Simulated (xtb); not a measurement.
C₈H₁₀, charge +2, singlet, at a GFN2-xTB geometry of the parent state (a state made from the parent by changing its charge).

The xtb input:
```
$ xtb mol.xyz --gfn 2 --chrg 2 --uhf 0 --json

# file mol.xyz
18

C      2.90010343     0.10407050     0.07787277
C      1.40316491     0.03832036     0.03106845
C      0.69680774     0.62920730    -1.00842597
C     -0.68465728     0.58487718    -1.04300050
C     -1.40253119    -0.05177108    -0.03913414
C     -2.90108119    -0.08331770    -0.06542841
C     -0.69623188    -0.64142983     1.00109676
C      0.68523148    -0.59706443     1.03569245
H      3.31899475     0.12674528    -0.92572707
H      3.21787642     1.01005545     0.59561790
H      3.30982381    -0.74990579     0.61248457
H      1.23551140     1.12768548    -1.80226716
H     -1.21364435     1.04918714    -1.86364012
H     -3.27853436    -0.98551728     0.41076665
H     -3.30198950     0.77524528     0.47493309
H     -3.27255782    -0.04106511    -1.08678823
H     -1.23473299    -1.14420713     1.79236000
H      1.21441655    -1.06557715     1.85381189
```

Task: What does this run give for the HOMO-LUMO gap, partial charges in atom order?

Result: 
The HOMO-LUMO gap is 0.26 eV and the partial charges in atom order is C1 -0.14, C2 0.14, C3 0.02, C4 0.02, C5 0.14, C6 -0.14, C7 0.02, C8 0.02, H9 0.19, H10 0.27, H11 0.19, H12 0.15, H13 0.15, H14 0.19, H15 0.27, H16 0.19, H17 0.15, H18 0.15.
